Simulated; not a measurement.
Task: These are the eigenvalues of the occupied orbitals of an atom or ion with whole-number occupations (eV). All-electron calculation, Dirac Kohn-Sham, BLYP, spin-unpolarised, spherical densities, finite nucleus; Fermi nuclear charge, rms radius of each element as measured or else 0.836 A^(1/3) + 0.57 fm. Program: a radial shooting solver on a logarithmic mesh with Libxc functionals.

| orbital | eigenvalue |
|---|---|
| 1s1/2 | -135171.5 |
| 2s1/2 | -25915.20 |
| 2p1/2 | -25083.03 |
| 2p3/2 | -19816.07 |
| 3s1/2 | -6711.597 |
| 3p1/2 | -6323.287 |
| 3p3/2 | -5089.739 |
| 3d3/2 | -4474.550 |
| 3d5/2 | -4233.874 |
| 4s1/2 | -1810.234 |
| 4p1/2 | -1630.129 |
| 4p3/2 | -1298.336 |
| 4d3/2 | -1012.378 |
| 4d5/2 | -952.8234 |
| 4f5/2 | -576.0752 |
| 4f7/2 | -559.7509 |
| 5s1/2 | -453.4057 |
| 5p1/2 | -379.7666 |
| 5p3/2 | -295.0851 |
| 5d3/2 | -186.6914 |
| 5d5/2 | -173.9955 |
| 6s1/2 | -104.6897 |
| 6p1/2 | -81.6141 |
| 6p3/2 | -66.1077 |
| 5f5/2 | -55.3669 |
| 5f7/2 | -53.4554 |
| 7s1/2 | -35.5285 |

Which element is it, and in what charge state? The configuration may be excited. Open shells, if any, are shared by 2j + 1.

Result: Z = 98, californium, charge +4: Cf4+ in [Xe] 4f14 5d10 5f8 6s1 6p6 7s1. The list shows which subshells hold electrons but not how many an open one holds; the 1s level, -4967.5 hartree, gives Z - s = 99.7 by -(Z - s)^2/2, which with screening and relativity narrows Z to a few neighbours, and the depths of the outer levels then fix element, charge and occupations together.

Time and hardware: the run behind this took 0.26 s of wall time on one thread (processor not recorded).
